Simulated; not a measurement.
Values are calculated unless marked as measured or tabulated.
Species: Ge II. Configuration: [Ar] 3d9 4s2 4p1 4d1 (not the ground configuration). Code: a radial shooting solver on a logarithmic mesh with Libxc functionals. Model: scalar-relativistic Kohn-Sham, PBE, spin-polarised, spherical densities, finite nucleus; open shells are filled with parallel spins first; Fermi nuclear charge, rms radius 4.0742 fm.

X-ray form factor f0, the Fourier transform of the density (f0(0) = 31):

sin(theta)/lambda (1/angstrom)  f0 (electrons)
0.05                                    30.283
0.1                                     28.685
0.15                                    26.883
0.2                                     25.096
0.25                                    23.382
0.3                                     21.759
0.4                                     18.771
0.5                                     16.092
0.6                                     13.747
0.8                                     10.208
1                                        8.070
1.25                                     6.624
1.5                                      5.770
2                                        4.444

Cost: the calculation behind this took 0.25 s of wall time on one thread (processor not recorded).
